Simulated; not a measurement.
Consider the redistribution: `[CH3][AlH][N]([SiH3])[SiH3]` + `C[SiH](N)S` → `[CH3][AlH][SiH](C)S` + `NN([SiH3])[SiH3]`.

Program: an electronic-structure code. Geometries: PBE0-D4/def2-TZVP. ΔE: electronic, gas phase. CBS: MP2 limit from def2 TZ/QZ plus the TZ coupled-cluster correction, frozen cores. Functionals use def2-TZVPP. One conformer a species, not always the lowest.

`[CH3][AlH][N]([SiH3])[SiH3]`:

Z-matrix (Å, degrees):
```
C
Al 1 1.946
H 1 1.095 2 110.7
H 1 1.094 2 112.4 3 -119.1
H 1 1.093 2 111.6 3 119.4
N 2 1.801 1 117.9 3 78.4
H 2 1.583 1 124.8 3 -101.0
Si 6 1.734 2 122.4 1 177.8
Si 6 1.735 2 120.1 1 -1.8
H 8 1.489 6 111.6 2 115.3
H 8 1.490 6 111.1 2 -124.8
H 8 1.486 6 109.0 2 -4.9
H 9 1.489 6 109.1 2 -167.3
H 9 1.488 6 111.0 2 -47.5
H 9 1.489 6 112.0 2 72.9
```

`C[SiH](N)S`:

```xyz
11

C    -0.903   -0.788   -0.891
Si    0.171    0.411    0.041
N     1.510   -0.456    0.657
S    -0.781    1.270    1.762
H    -1.791   -0.281   -1.276
H    -0.366   -1.216   -1.742
H    -1.230   -1.602   -0.239
H     0.493    1.567   -0.847
H     1.875   -1.262    0.178
H     2.197   -0.019    1.248
H    -1.176    2.376    1.110
```

`[CH3][AlH][SiH](C)S`:

Z-matrix (Å, degrees):
```
C
Al 1 1.955
H 1 1.092 2 113.8
H 1 1.096 2 109.8 3 120.7
H 1 1.095 2 110.9 3 -122.2
Si 2 2.465 1 120.6 3 -7.5
H 2 1.592 1 119.2 3 172.9
S 6 2.155 2 106.1 1 -166.5
C 6 1.881 2 114.4 1 -44.0
H 6 1.497 2 110.0 1 76.5
H 8 1.345 6 96.4 2 -176.9
H 9 1.094 6 110.3 2 60.2
H 9 1.093 6 110.7 2 179.7
H 9 1.092 6 111.0 2 -60.1
```

`NN([SiH3])[SiH3]`:

Z-matrix (Å, degrees):
```
Si
N 1 1.727
H 1 1.483 2 108.9
H 1 1.491 2 110.2 3 -121.1
H 1 1.491 2 110.2 3 121.1
Si 2 1.730 1 132.2 3 0.0
N 2 1.433 1 117.6 3 -180.0
H 6 1.487 2 111.2 1 -119.5
H 6 1.487 2 106.8 1 0.1
H 6 1.487 2 111.2 1 119.7
H 7 1.015 2 109.9 1 -59.6
H 7 1.015 2 109.9 1 59.6
```

```tsv
level	ΔE (kJ/mol)	difference from CCSD(T)/CBS
PBE-D4	317.3	-39.0
PBE0-D4	331.0	-25.3
ωB97M-V	355.1	-1.2
B2PLYP	350.8	-5.5
PBE	312.9	-43.4
PBE0	327.3	-29.0
HF/def2-TZVPP	359.0	2.7
MP2/def2-TZVPP	370.5	14.2
SCS-MP2/def2-TZVPP	362.7	6.4
CCSD/def2-TZVPP	353.3	-3.0
CCSD(T)/def2-TZVPP	351.6	-4.7
HF/def2-QZVPP	361.7	5.4
MP2/def2-QZVPP	374.2	17.9
HF/CBS(def2)	362.0	5.7
MP2/CBS(def2)	375.2	18.9
CCSD/CBS(def2)	358.0	1.7
CCSD(T)/CBS	356.3	0
```

Largest T1 diagnostic among the species: 0.011.

The D4 term adds +7.1 kJ/mol with B3LYP and +3.7 kJ/mol with PBE0; it sums over pairs of atoms, weighted by their polarisabilities, and B3LYP, whose exchange is more repulsive, gets the larger term. From PBE to PBE0 (25 % exact exchange), in def2-TZVPP and without D4, ΔE moves by +14.4 kJ/mol.

B3LYP here is the variant with VWN-RPA as its local correlation; programs differ in this.

CCSD(T)/CBS has its own doubt, a few kJ/mol and more with outer-core shells, so smaller differences from it don't rank the levels.

Wall times of runs on species here (11 to 15 atoms): PBE0-D4/def2-TZVPP single point (4 runs), 1.9 to 4.2 s each on 2 to 4 threads, plus one NVIDIA H100 GPU for one of the runs; PBE-D4/def2-TZVPP single point (4 runs), 1.8 to 3.1 s each on 2 to 4 threads, plus one NVIDIA H100 GPU for one of the runs; wB97M-V/def2-TZVPP single point (4 runs), 4.3 to 15 s each on 2 to 4 threads, plus one NVIDIA H100 GPU for one of the runs; MP2/def2-QZVPP single point (4 runs), 4.7 to 33 s each on 2 to 4 threads, plus one NVIDIA H100 GPU for one of the runs; CCSD(T)/def2-TZVPP single point (4 runs), 6.5 s to 13 min each on 2 to 4 threads, plus one NVIDIA H100 GPU for one of the runs; PBE0-D4/def2-TZVP vibrational analysis, 92 s on 4 threads. They ran on various AMD EPYC, Arm Neoverse and Intel Xeon processors. The hosts and some GPUs were shared with other jobs. The program was a development build.
